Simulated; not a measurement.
Which is lower?

The two ends of one reaction step of CH10OSi2, singlet (PBE0-D4/def2-TZVP).

A:

```
14
angstrom
Si -1.7358 0.0472 0.5773
O 0.9898 -0.9663 -0.3221
C 1.9963 -0.6661 0.6224
H -0.8593 0.1810 1.7724
H -3.0877 0.5457 0.9618
H -1.8795 -1.3983 0.2516
H 0.7856 -1.9031 -0.2764
Si -0.8848 1.2495 -1.2430
H 2.9314 -1.1926 0.4021
H 1.6842 -0.9003 1.6461
H 2.1815 0.4061 0.5572
H -1.7996 2.3765 -1.5853
H -0.7642 0.3843 -2.4445
H 0.4420 1.8366 -0.9195
```

B:

```xyz
14
angstrom
Si -0.9932 -0.1676 1.6793
O 0.3300 0.2260 0.7834
C 1.4710 -0.6006 0.7324
H -0.6176 -0.3445 3.1100
H -1.9509 0.9503 1.5278
H -1.5986 -1.4404 1.1977
H -0.3523 -0.6996 -1.9780
Si -0.3959 0.7651 -2.2188
H 2.2130 -0.1185 0.0941
H 1.2347 -1.5836 0.3088
H 1.9061 -0.7419 1.7283
H -1.4555 1.3892 -1.3894
H -0.7160 0.9950 -3.6536
H 0.9250 1.3711 -1.9220
```

Basis: def2-TZVPP; cores frozen in the correlated methods. B3LYP uses VWN-RPA correlation.

(1) Which structure is lower at CCSD(T), and by how much? (An estimate is asked for; the value comes from the calculation.)

No T1 diagnostic of these runs exceeds 0.012.

## Answers

(1) Computed: B, by 19.52 kcal/mol (electronic energy, against the other). By their contacts, A is a complex of Si₂H₆ ([SiH3][SiH3]) + CH₄O ([CH3][OH]) and B is a complex of CH₆OSi ([CH3][O][SiH3]) + SiH₄.

All methods give the same order:

```tsv
method	E(B) − E(A) (kcal/mol)
SPW92	-13.80
PBE-D4	-13.89
BLYP-D4	-18.96
r2SCAN-D4	-17.81
B97M-V	-17.81
PBE0-D4	-15.27
B3LYP-D4	-19.69
r2SCAN0-D4	-18.25
BHLYP-D4	-21.48
CAM-B3LYP-D4	-20.95
wB97X-V	-18.80
wB97M-V	-19.70
B2PLYP	-20.70
PBE-QIDH	-18.20
RPA on PBE	-20.38
HF	-25.03
MP2	-21.37
CCSD	-20.16
CCSD(T)	-19.52
```

Labels in which every atom is bracketed show which atoms are joined, not bond orders.

For scale, one of the runs: CCSD(T)/def2-TZVPP, 286 basis functions, launched by `dft run in.yaml --threads 8 --pin off --events-out ev --progress --plain --max-ram 19148MiB`. Hardware: 8 CPU threads of an Arm Neoverse V1, shared host. Wall time 110 s; peak host memory 8.3 GiB.
